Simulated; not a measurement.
A set of 12 reactions (group exchange), with CCSD(T)/CBS values in kJ/mol:

| reaction | ΔE |
| --- | --- |
| `C=C[O][AlH][SnH3]` + `CO[SiH3]` → `CO[SiH2][SnH3]` + `C=C[O][AlH2]` | 26.3 |
| `CC(O)(F)[SiH2]F` + `O[SiH2]OCF` → `O[SiH2]O[SiH2]F` + `CC(O)(F)CF` | -200.4 |
| `C[SiH]([SiH3])[NH][AlH2]` + `OBO` → `OB(O)[SiH3]` + `C[SiH2][NH][AlH2]` | 33.2 |
| `CCCBO` + `C=CC[SiH3]` → `OBC[SiH3]` + `C=CCCC` | -21.7 |
| `FB(Cl)O[SiH3]` + `FCC(F)OC(F)F` → `FCB(Cl)O[SiH3]` + `FC(F)OC(F)F` | 161.2 |
| `F[SiH2][AlH][Cl]` + `CC=C(C)C` → `[CH3][AlH][SiH2]F` + `CC(C)=CCl` | 183.3 |
| `[Cl][Mg][Cl]` + `CC` → `C[CH2][Mg][Cl]` + HCl | 223.6 |
| `[CH3][SnH]([F])[NH]C(C)(C)C` + `C#C` → `C#[C][SnH]([CH3])[F]` + `CC(C)(C)N` | -12.8 |
| `[Cl][GeH2][GeH2][Cl]` + `CBr` → `[Cl][GeH2][Br]` + `[CH3][GeH2][Cl]` | -108.1 |
| `[SiH3]BN[SiH3]` + `[SiH3]Cl` → `[SiH3]B[SiH2]Cl` + `N[SiH3]` | 150.5 |
| `BB(C)Cl` + `C[SiH3]` → `BB(C)C[SiH3]` + HCl | 82.6 |
| `[SiH3]C1=CO1` + `[SnH4]` → `[SnH3][C]1=CO1` + SiH₄ | 13.7 |

Calculated with an electronic-structure code (gas phase, PBE0-D4/def2-TZVP geometries, no zero-point term in ΔE). CCSD(T)/CBS is the MP2 limit (def2-TZVPP, def2-QZVPP) plus CCSD(T) − MP2 in def2-TZVPP, frozen cores. This one scheme is used for every species. DFT in def2-TZVPP. B3LYP here is the variant with VWN-RPA as its local correlation; programs differ in this. Elements past krypton have def2 core potentials. For Br, Ge, Mg, Sn outer-core shells are correlated without core-valence functions, which leaves a few kJ/mol of doubt a bond. Scalar relativity is left out up to krypton. Each species was taken in one conformer, which may not be the lowest.

Task: Give the mean, mean absolute and largest difference (level minus CCSD(T)/CBS, kJ/mol) for: r2SCAN-D4, PBE0-D4, B3LYP-D4, ωB97X-V, ωB97M-V, B2PLYP, PBE, PBE0, MP2/def2-TZVPP, SCS-MP2/def2-TZVPP, CCSD(T)/def2-TZVPP, SCS-MP2/def2-QZVPP, HF/CBS(def2), CCSD/CBS(def2). (Estimate.)

Result: Computed: 
```json
{"level": "r2SCAN-D4", "mean": "0.9", "mean absolute": "4.8", "largest": "9.2"}
{"level": "PBE0-D4", "mean": "0.4", "mean absolute": "5.7", "largest": "14.9"}
{"level": "B3LYP-D4", "mean": "1.9", "mean absolute": "4.5", "largest": "13.3"}
{"level": "ωB97X-V", "mean": "0.6", "mean absolute": "4.1", "largest": "10.5"}
{"level": "ωB97M-V", "mean": "0.3", "mean absolute": "3.7", "largest": "8.6"}
{"level": "B2PLYP", "mean": "0.9", "mean absolute": "3.6", "largest": "-10.8"}
{"level": "PBE", "mean": "-0.5", "mean absolute": "9.6", "largest": "27.2"}
{"level": "PBE0", "mean": "0.0", "mean absolute": "6.4", "largest": "-14.7"}
{"level": "MP2/def2-TZVPP", "mean": "0.5", "mean absolute": "3.3", "largest": "9.0"}
{"level": "SCS-MP2/def2-TZVPP", "mean": "0.5", "mean absolute": "3.6", "largest": "-8.3"}
{"level": "CCSD(T)/def2-TZVPP", "mean": "-0.7", "mean absolute": "1.6", "largest": "-6.5"}
{"level": "SCS-MP2/def2-QZVPP", "mean": "1.0", "mean absolute": "3.7", "largest": "6.7"}
{"level": "HF/CBS(def2)", "mean": "1.8", "mean absolute": "11.9", "largest": "35.6"}
{"level": "CCSD/CBS(def2)", "mean": "0.4", "mean absolute": "2.2", "largest": "4.5"}
```

The largest T1 diagnostic in the set is 0.026, for `[SnH3][C]1=CO1` (customary mark 0.02).

CCSD(T)/CBS is a level of theory with its own doubt, and the functionals carry their triple-zeta basis error, so these figures describe this set and don't rank the functionals.

Wall-clock times of runs on species here (2 to 22 atoms): PBE0-D4/def2-TZVPP single point (47 runs), 0.2 to 15 s each on 2 to 6 threads, plus one NVIDIA H100 GPU for 4 of the runs; r2SCAN-D4/def2-TZVPP single point (47 runs), 0.6 to 18 s each on 2 to 6 threads, plus one NVIDIA H100 GPU for 4 of the runs; B97M-V/def2-TZVPP single point (34 runs), 0.7 to 46 s each on 2 to 6 threads, plus one NVIDIA H100 GPU for one of the runs; CCSD(T)/def2-QZVPP single point (10 runs), 0.95 s to 4.8 min each on 2 to 4 threads, plus one NVIDIA H100 GPU for 3 of the runs; PBE0-D4/def2-TZVP relaxation (47 runs), 0.65 s to 3.3 min each on 2 to 6 threads, plus one NVIDIA H100 GPU for 5 of the runs; PBE0-D4/def2-TZVP vibrational analysis (32 runs), 1.5 s to 5.2 min each on 2 to 4 threads. They ran on various AMD EPYC, Arm Neoverse and Intel Xeon processors (where recorded). Some hosts and some GPUs were shared with other jobs. The program was a development build.
